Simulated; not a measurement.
Dispersion coefficients C6 (hartree bohr^6) between ground-configuration atoms and ions, from the Casimir-Polder integral (3/pi) of alpha_A(iw) alpha_B(iw). Method: scalar-relativistic Kohn-Sham, LDA (Slater exchange, Perdew-Wang correlation), spin-unpolarised, spherical densities, finite nucleus; Fermi nuclear charge, rms radius of each element as measured or else 0.836 A^(1/3) + 0.57 fm; computed with a radial shooting solver on a logarithmic mesh with Libxc functionals. Response by self-consistent Sternheimer equations with the Hartree and adiabatic LDA kernel, the relativistic mass of each level held fixed and spin-orbit coupling left out. For heavy and open-shell atoms this level of theory can miss by tens of per cent.

| C6 | Sm2+ | Kr2+ | Mn2+ | Tl+ | Ac3+ |
|---|---|---|---|---|---|
| Sm2+ | 58.95 |  |  |  |  |
| Kr2+ | 46.36 | 37.01 |  |  |  |
| Mn2+ | 28.26 | 22.27 | 13.62 |  |  |
| Tl+ | 94.31 | 74.98 | 45.15 | 155.7 |  |
| Ac3+ | 68.17 | 54.02 | 32.85 | 108.5 | 79.64 |

Static polarisabilities (bohr^3): Sm2+ ([Xe] 4f6) 11.52, Kr2+ ([Ar] 3d10 4s2 4p4) 7.467, Mn2+ ([Ar] 3d5) 4.569, Tl+ ([Hg]) 19.33, Ac3+ ([Rn]) 10.02. The combination rule 2 Ca Cb / ((alpha_b/alpha_a) Ca + (alpha_a/alpha_b) Cb) gives 44.92 for Mn2+-Tl+, against 45.15 from the integral.

Cost: 5 timed runs behind this needed 0.74 to 2.3 s of wall time each (median 1.5 s), on one thread (processor not recorded).
